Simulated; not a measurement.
A set of 12 reactions (ligand exchange), with CCSD(T)/CBS values in kJ/mol:

```csv
reaction,ΔE
`CO[SiH2]F` + PH₃ → `CO[SiH2]P` + H–F,131.7
`[SH][Ga]([SH])[Br]` + CH₃OH → `C[O][Ga]([SH])[SH]` + HBr,75.0
`[CH3][In]([Cl])[SeH]` + `OPO` → `OP(O)[SeH]` + `[CH3][InH][Cl]`,92.7
`C[S][Cd][OH]` + HCl → `C[S][Cd][Cl]` + H₂O,-119.2
`C[CH](O)[SnH3]` + `OCO` → `OC[O][SnH3]` + `CCO`,-42.1
`C[N](C)[AlH][SH]` + HCl → `C[N](C)[AlH][Cl]` + H₂S,-56.3
`CO[SiH2]BO` + `CC(=N)S` → `CC(=N)SBO` + `CO[SiH3]`,-84.5
`C[N](C)[Sc]1234([N](C)C)[C@@H]5[C@H]1[C@H]2[C@@]3(C)[C@@H]54` + CH₃OH → `C[O][Sc]1234([N](C)C)[C@@H]5[C@H]1[C@H]2[C@@]3(C)[C@@H]54` + `CNC`,-87.2
`[F][GeH]([F])[GeH3]` + CH₃OH → `C[O][GeH]([F])[F]` + GeH₄,-23.2
`C[O][Ge]([OH])([Cl])[Cl]` + H₂S → `C[O][Ge]([SH])([Cl])[Cl]` + H₂O,-12.9
`F[SiH2][AlH][GeH3]` + HCl → `[Cl][AlH][GeH3]` + `F[SiH3]`,-176.8
`CO[Si](O)(Cl)Cl` + `CNC` → `CO[Si](Cl)(Cl)N(C)C` + H₂O,33.7
```

Isolated molecules relaxed with PBE0-D4/def2-TZVP; ΔE leaves out vibrations. CBS: MP2 limit from def2 TZ/QZ plus the TZ coupled-cluster correction, frozen cores. This one scheme is used for every species. DFT in def2-TZVPP. B3LYP here is the variant with VWN-RPA as its local correlation; programs differ in this. Elements past krypton have def2 core potentials. For Br, Cd, Ga, Ge, In, Sc, Se, Sn outer-core shells are correlated without core-valence functions, which leaves a few kJ/mol of doubt a bond. Scalar relativity is left out up to krypton. Each species was taken in one conformer, which may not be the lowest. Close contacts that the SMILES don't draw, and that count in the energies: H···Sc 2.60 Å in `C[N](C)[Sc]1234([N](C)C)[C@@H]5[C@H]1[C@H]2[C@@]3(C)[C@@H]54`.

**Question.** Give the mean, mean absolute and largest difference (level minus CCSD(T)/CBS, kJ/mol) for: PBE-D4, r2SCAN-D4, B3LYP-D4, ωB97X-V, PBE0, B3LYP, HF/def2-TZVPP, MP2/def2-TZVPP, SCS-MP2/def2-TZVPP, CCSD(T)/def2-TZVPP, HF/def2-QZVPP, MP2/def2-QZVPP, SCS-MP2/def2-QZVPP, MP2/CBS(def2). (Best estimate.)

**Answer.** The program gave:
```tsv
level	mean	mean absolute	largest
PBE-D4	1.7	9.1	20.9
r2SCAN-D4	-0.6	4.0	-15.8
B3LYP-D4	0.0	3.7	-10.7
ωB97X-V	0.2	3.9	-9.3
PBE0	1.8	6.9	12.2
B3LYP	1.8	8.1	20.9
HF/def2-TZVPP	-1.2	20.0	33.7
MP2/def2-TZVPP	-1.2	4.1	-10.8
SCS-MP2/def2-TZVPP	-0.5	6.1	-11.9
CCSD(T)/def2-TZVPP	1.0	3.1	-6.8
HF/def2-QZVPP	-1.4	20.2	35.9
MP2/def2-QZVPP	-1.8	3.6	-12.0
SCS-MP2/def2-QZVPP	-1.2	5.2	-11.5
MP2/CBS(def2)	-2.2	3.8	-12.7
```

The largest T1 diagnostic in the set is 0.015, for `C[S][Cd][OH]` (customary mark 0.02).

CCSD(T)/CBS is a level of theory with its own doubt, and the functionals carry their triple-zeta basis error, so these figures describe this set and don't rank the functionals.

Wall-clock times of runs on species here (2 to 32 atoms): PBE-D4/def2-TZVPP single point (40 runs), 0.2 to 14 s each on 2 to 11 threads, plus one NVIDIA H100 GPU for 6 of the runs; r2SCAN-D4/def2-TZVPP single point (40 runs), 0.45 to 17 s each on 2 to 11 threads, plus one NVIDIA H100 GPU for 6 of the runs; MP2/def2-QZVPP single point (29 runs), 2.8 to 35 s each on 2 to 11 threads, plus one NVIDIA H100 GPU for 10 of the runs; PBE0-D4/def2-TZVP vibrational analysis (24 runs), 0.8 s to 3.4 min each on 2 to 4 threads, plus one NVIDIA H100 GPU for one of the runs. They ran on various AMD EPYC, Arm Neoverse and Intel Xeon processors (where recorded). Some hosts and some GPUs were shared with other jobs. The program was a development build.
